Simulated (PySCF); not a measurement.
**Spin-rotation constants: SMILES C(#N)[C@H]1C=CC(CF)=C1, C₇H₆FN**

Molfile (atoms numbered from 1):
```
C7H6FN
     RDKit          3D

 15 15  0  0  0  0  0  0  0  0999 V2000
    3.0833   -1.3874   -1.1895 N   0  0  0  0  0  0  0  0  0  0  0  0
    2.3631   -0.9064   -0.4450 C   0  0  0  0  0  0  0  0  0  0  0  0
    1.4419   -0.2896    0.4796 C   0  0  1  0  0  0  0  0  0  0  0  0
    1.1897    1.1482    0.1152 C   0  0  0  0  0  0  0  0  0  0  0  0
   -0.1097    1.3118   -0.1531 C   0  0  0  0  0  0  0  0  0  0  0  0
   -0.8054    0.0441    0.0112 C   0  0  0  0  0  0  0  0  0  0  0  0
   -2.2744   -0.0992   -0.1996 C   0  0  0  0  0  0  0  0  0  0  0  0
   -2.6972   -1.3767    0.0616 F   0  0  0  0  0  0  0  0  0  0  0  0
    0.0722   -0.9011    0.3782 C   0  0  0  0  0  0  0  0  0  0  0  0
    1.8587   -0.3894    1.4885 H   0  0  0  0  0  0  0  0  0  0  0  0
    1.9740    1.8802    0.0756 H   0  0  0  0  0  0  0  0  0  0  0  0
   -0.5982    2.2242   -0.4426 H   0  0  0  0  0  0  0  0  0  0  0  0
   -2.5460    0.1222   -1.2397 H   0  0  0  0  0  0  0  0  0  0  0  0
   -2.8334    0.5662    0.4712 H   0  0  0  0  0  0  0  0  0  0  0  0
   -0.1229   -1.9392    0.5666 H   0  0  0  0  0  0  0  0  0  0  0  0
  1  2  3  0
  2  3  1  0
  3  4  1  0
  4  5  2  0
  5  6  1  0
  6  7  1  0
  7  8  1  0
  6  9  2  0
  9  3  1  0
  3 10  1  1
  4 11  1  0
  5 12  1  0
  7 13  1  0
  7 14  1  0
  9 15  1  0
M  END
```

Level of theory: GIAO HF/pcSseg-1 magnetisability, rotational g tensor and spin-rotation constants, non-relativistic, gas phase (PySCF). Geometry: GFN2-xTB.

Give the nuclear spin-rotation constants along the inertial axes (H = +C I·J) beside the isotropic shieldings.

Rotational constants 3.4435, 1.0095, 0.8445 GHz. A star marks the isotopologue with that one atom substituted, in its own axes.
```csv
atom,isotope,Caa (kHz),Cbb (kHz),Ccc (kHz),mean (kHz),σ (ppm)
N1,14N,0.457,0.179,0.144,0.260,-38.3
F8,19F,-0.352,0.275,0.067,-0.004,457.4
H10,1H,-0.318,-0.112,0.017,-0.138,28.6
H11,1H,-0.014,0.002,-0.099,-0.037,25.4
H12,1H,-0.280,0.038,-0.068,-0.103,25.6
H13,1H,-0.300,-0.114,0.051,-0.121,26.8
H14,1H,-0.108,-0.045,-0.055,-0.070,26.9
H15,1H,-0.342,0.082,-0.084,-0.115,25.4
C2,13C*,0.746,0.335,0.275,0.452,69.3
C3,13C*,0.557,0.147,0.129,0.278,159.8
C4,13C*,1.084,0.468,0.160,0.570,48.8
C5,13C*,0.994,0.473,0.159,0.542,53.7
C6,13C*,1.467,0.403,0.160,0.677,39.6
C7,13C*,0.836,0.170,0.199,0.402,117.6
C9,13C*,1.273,0.396,0.141,0.604,58.3
```
For the geometry as given, no vibrational averaging.

Cost: the PySCF run behind this (15 atoms in its input) took 12 s of wall time on one thread of Intel Xeon 6975P-C, with a peak memory of 0.83 GiB. The host was shared with other jobs, which can slow a run.
